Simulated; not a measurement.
Consider the substitution at a C–Si bond: `OC[SiH2][AsH2]` + `NCN` → `NCNCO` + `[SiH3][AsH2]`.

Gas-phase electronic energies from the program, PBE0-D4/def2-TZVP geometries. CCSD(T)/CBS adds triple-zeta CCSD(T) − MP2 to the extrapolated MP2 energy (def2 sets, frozen cores). DFT in def2-TZVPP. B3LYP here is the variant with VWN-RPA as its local correlation; programs differ in this. For As outer-core shells are correlated without core-valence functions, which leaves a few kJ/mol of doubt a bond. Scalar relativity is left out up to krypton. Each species was taken in one conformer, which may not be the lowest.

`OC[SiH2][AsH2]`:

Cartesian coordinates in Å:
```
O 1.748 0.175 0.203
C 0.822 -0.301 -0.757
Si -0.779 -0.781 0.129
As -1.774 0.992 1.329
H 2.559 0.425 -0.245
H 0.590 0.459 -1.517
H 1.203 -1.186 -1.288
H -0.514 -1.894 1.079
H -1.745 -1.254 -0.902
H -1.692 1.918 0.121
H -0.418 1.447 1.847
```

`NCN`:

Cartesian coordinates in Å:
```
N -1.240 0.361 -0.361
C -0.069 0.213 0.465
N 1.103 -0.264 -0.262
H -0.996 0.867 -1.204
H -1.596 -0.542 -0.647
H -0.351 -0.426 1.314
H 0.189 1.192 0.878
H 1.943 -0.149 0.293
H 1.018 -1.251 -0.475
```

`NCNCO`:

Cartesian coordinates in Å:
```
N -1.584 -0.593 -0.054
C -0.841 0.538 -0.592
N 0.550 0.248 -0.821
C 1.394 0.241 0.324
O 1.033 -0.647 1.380
H -2.581 -0.425 -0.108
H -1.338 -0.735 0.918
H -0.870 1.433 0.048
H -1.303 0.809 -1.546
H 0.653 -0.589 -1.381
H 1.371 1.230 0.788
H 2.418 0.037 -0.006
H 1.098 -1.547 1.049
```

`[SiH3][AsH2]`:

Z-matrix (Å, degrees):
```
Si
As 1 2.365
H 1 1.486 2 113.4
H 1 1.486 2 108.2 3 -121.1
H 1 1.486 2 108.2 3 121.1
H 2 1.523 1 92.0 3 -46.4
H 2 1.523 1 92.0 3 45.8
```

Problem. Is it downhill or uphill in electronic energy at CCSD(T)/CBS, and by how much? (Estimate.)

Solution. The program gave: Uphill: ΔE = +11.1 kJ/mol.

Problem. What do these levels give: PBE-D4, r2SCAN-D4, PBE0-D4, B3LYP-D4, ωB97X-V, ωB97M-V, PBE0, B3LYP, HF/def2-TZVPP, MP2/def2-TZVPP, HF/def2-QZVPP, SCS-MP2/def2-QZVPP? (An estimate is asked.)

Solution. The program gave: PBE-D4 8.6, r2SCAN-D4 7.6, PBE0-D4 9.0, B3LYP-D4 8.4, ωB97X-V 5.8, ωB97M-V 9.3, PBE0 8.9, B3LYP 8.4, HF/def2-TZVPP 4.8, MP2/def2-TZVPP 9.0, HF/def2-QZVPP 5.5, SCS-MP2/def2-QZVPP 10.5 kJ/mol.

Largest T1 diagnostic among the species: 0.011.

Wall-clock times of runs on species here (7 to 13 atoms): PBE-D4/def2-TZVPP single point (4 runs), 1.1 to 4.1 s each; B3LYP-D4/def2-TZVPP single point (4 runs), 1.6 to 7.5 s each; B97M-V/def2-TZVPP single point (3 runs), 3.6 to 10 s each; wB97M-V/def2-TZVPP single point (4 runs), 4.8 to 18 s each; PBE0-D4/def2-TZVP relaxation (4 runs), 5.5 to 48 s each; CCSD(T)/def2-TZVPP single point (4 runs), 14 s to 6.1 min each. They ran on 2 to 4 threads of various Arm Neoverse processors. The hosts were shared with other jobs. The program was a development build.
